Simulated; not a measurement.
Proton-shift isomers of Oc1ccncc1. All species are isolated molecules in the gas phase. One relaxed conformer stands for each flexible species; it need not be the lowest. Strings in code marks are SMILES.

Quantity: electronic energy of isomers of C5H5NO relative to `Oc1ccncc1` (H–O–C–C torsion 0°), in eV. The restricted reference of `Oc1ccncc1` and `O=C1C=CN=CC1` is unstable towards unrestricted orbitals.

Case: `O=C1C=CN=CC1`. Geometry of `O=C1C=CN=CC1` (neutral, multiplicity 1, Å):

```xyz
12

O     -0.7228     2.3032    -0.3974
C     -0.2970     1.1826    -0.1937
C      1.1211     0.8820     0.0457
C      1.5310    -0.3901     0.2667
N      0.7018    -1.5206     0.2942
C     -0.5516    -1.3495     0.0948
C     -1.2199    -0.0335    -0.1684
H      1.8228     1.7186     0.0379
H      2.5892    -0.6072     0.4443
H     -1.1946    -2.2428     0.1183
H     -2.0113     0.1383     0.5849
H     -1.7689    -0.0811    -1.1274
```

Task: What electronic energy of isomers of C5H5NO relative to `Oc1ccncc1` (H–O–C–C torsion 0°) does frozen-core MP2/cc-pVTZ // B3LYP-D3(BJ)/def2-SVP give?

Result: 1.08 eV.
